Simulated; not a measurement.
Program: an electronic-structure code.

input.yaml

```yaml
crystal:
  periodic: [false, false, false]
  atoms:
    - { symbol: "N", position_ang: [1.131225, -1.829413, 0.958766] }
    - { symbol: C, position_ang: [0.549753, -0.7858, 0.395825] }
    - { symbol: "N", position_ang: [0.388144, -0.388031, -0.975472] }
    - { symbol: Si, position_ang: [-0.300062, 0.873564, 0.033373] }
    - { symbol: O, position_ang: [-1.896766, 1.384569, -0.353679] }
    - { symbol: Cl, position_ang: [0.743338, 2.730658, 0.098639] }
    - { symbol: H, position_ang: [1.011667, -1.732752, 2.030874] }
    - { symbol: H, position_ang: [0.893424, -0.790908, -1.815214] }
    - { symbol: H, position_ang: [-2.432323, 0.491814, -0.390212] }
magnetization:
  spin_polarized: true
basis:
  gaussian: { orbitals: STO-3G }
hamiltonian:
  xc: blyp
  dispersion: d4
md:
  timestep: 0.5
  n_steps: 25
  ensemble: npt_langevin
  temperature: 1000.0
  initial_velocities: maxwell_boltzmann
  seed: 55487
  friction: 0.02
  pressure: 1.0
```

Launched with:

```bash
$ dft run input.yaml --threads 1 --pin off --max-ram 2048MiB --backend cpu --events-out ev --progress --plain --runs-dir out
```

Problem. Does this input run?

Solution. The program refused the input.

```
Error: invalid value for `basis.gaussian`: such a run doesn't read md.pressure; remove what it names
```

Cost: the BLYP-D4/STO-3G dynamics run behind this (9 atoms in its input) lasted 0.02 s of wall time on one thread of Intel Xeon 6975P-C (Granite Rapids). The host was shared, and the program was a development build.
